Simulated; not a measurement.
Relaxations of different proposals for one formula. TiCl(OH)3. Multiplicity 1 throughout.

The numbers are results of PBE-D3(BJ)/def2-TZVP, restricted, not measurements.

```csv
,start,first stationary point,final structure,point group,ΔE (kcal/mol)
A,"trigonal monopyramidal, O at the apex",minimum,"same bonds, tetrahedral",C3,0.0
B,"trigonal monopyramidal, Cl at the apex",minimum,"same bonds, tetrahedral; against A: another conformation, H–O–Ti–O torsions 28/120/150° against 10/130°",Cs,0.7
C,square pyramidal with the centre at the apex,minimum,"same bonds, tetrahedral; against A: another conformation, Cl–Ti–O–H torsions 28/95/113° against 110°",C1,0.6
D,tetrahedral,minimum,"same bonds, tetrahedral; against A: another conformation, H–O–Ti–O torsions 28/120/150° against 10/130°",Cs,0.7
E,"square planar, trans Cl/O, O/O",minimum,"same bonds, tetrahedral; against A: another conformation, Cl–Ti–O–H torsions 28/95/113° against 110°",C1,0.6
```

ΔE is the electronic energy of the final structure above the lowest one found. Bonds are judged by distance (1.2 times the sum of covalent radii, 1.32 for bridging hydrogen, 1.5 where pieces are held stiffly; atoms across a flat four-ring of two O, N, S or halogen bridges, and doubly bridged s-block atoms, are not joined). A few starts can't show that the lowest structure is among them.
